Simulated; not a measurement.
Results of a calculation; reference values are marked as such.
Cm52+, 44 electrons, occupied as [Kr] 4d8 (the NIST ground configuration).

Level of theory: Dirac Kohn-Sham, BLYP, spin-unpolarised, spherical densities, finite nucleus; open shells fill j = l - 1/2 first; Fermi nuclear charge, rms radius 5.8153 fm (a radial shooting solver on a logarithmic mesh with Libxc functionals).

Energy parts (hartree):
| part | energy |
|---|---|
| total | -29411.8337 |
| kinetic | 37312.7145 |
| electron-nucleus | -72384.6220 |
| Hartree | 6070.3138 |
| exchange-correlation | -410.2400 |

Orbitals (lengths in bohr, moments of r in powers of bohr; <r^-3> diverges for s and p1/2):
| orbital | occ. | eigenvalue (hartree) | <r^-3> | <r> | <r^2> |
|---|---|---|---|---|---|
| 1s1/2 | 2 | -4814.424 | - | 0.01281 | 0.0002319 |
| 2s1/2 | 2 | -992.5293 | - | 0.05289 | 0.003389 |
| 2p1/2 | 2 | -962.9850 | - | 0.04253 | 0.002308 |
| 2p3/2 | 4 | -788.7500 | 41320 | 0.05332 | 0.003466 |
| 3s1/2 | 2 | -324.1572 | - | 0.1369 | 0.02161 |
| 3p1/2 | 2 | -310.7142 | - | 0.1282 | 0.01928 |
| 3p3/2 | 4 | -269.3117 | 10700 | 0.1467 | 0.02501 |
| 3d3/2 | 4 | -248.3153 | 1907 | 0.1262 | 0.01862 |
| 3d5/2 | 6 | -240.0874 | 1433 | 0.1316 | 0.02011 |
| 4s1/2 | 2 | -144.9771 | - | 0.2797 | 0.08833 |
| 4p1/2 | 2 | -138.8946 | - | 0.2749 | 0.08603 |
| 4p3/2 | 4 | -125.6502 | 3555 | 0.3036 | 0.1045 |
| 4d3/2 | 4 | -116.2737 | 630.5 | 0.2911 | 0.09723 |
| 4d5/2 | 4 | -113.6521 | 465.4 | 0.2988 | 0.1022 |

The highest occupied level is 4d5/2 at -3092.6 eV. The density falls to 0.001 e/bohr^3 at r = 0.84 bohr. The electron density at the nucleus is 8.667e+06 e/bohr^3.

The calculation behind this needed 0.13 s on one thread (processor not recorded).
